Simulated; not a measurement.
The numbers below are computed, except where a source is named.
These are the eigenvalues of the occupied orbitals of an atom or ion with whole-number occupations (hartree). Code: a radial shooting solver on a logarithmic mesh with Libxc functionals. Model: scalar-relativistic Kohn-Sham, RPBE, spin-polarised, spherical densities, point nucleus.

1s up: -4619.588
1s down: -4619.584
2s up: -875.6303
2s down: -875.6278
2p up: -718.3616
2p down: -718.3578
3s up: -224.4346
3s down: -224.4060
3p up: -181.1538
3p down: -181.1235
3d up: -145.6714
3d down: -145.6473
4s up: -59.32316
4s down: -59.30262
4p up: -45.21485
4p down: -45.19727
4d up: -31.72918
4d down: -31.70969
4f up: -17.67251
4f down: -17.64316
5s up: -14.48080
5s down: -14.38852
5p up: -10.06608
5p down: -9.94775
5d up: -5.60383
5d down: -5.45491
6s up: -3.32204
6s down: -3.11360
6p up: -2.19711
6p down: -2.01055
5f up: -1.55178
7p up: -0.77932

Which element is it, and in what charge state? The configuration may be excited. Open shells, if any, are filled with parallel spins first.

Answer. Z = 95, americium, charge +3: Am3+ in [Hg] 5f6 6p4 7p2. The list shows which subshells hold electrons but not how many an open one holds; the 1s level, -4619.6 hartree, gives Z - s = 96.1 by -(Z - s)^2/2, which with screening and relativity narrows Z to a few neighbours, and the depths of the outer levels then fix element, charge and occupations together.

Cost: the calculation behind this needed 0.4 s of wall time on one thread (processor not recorded).
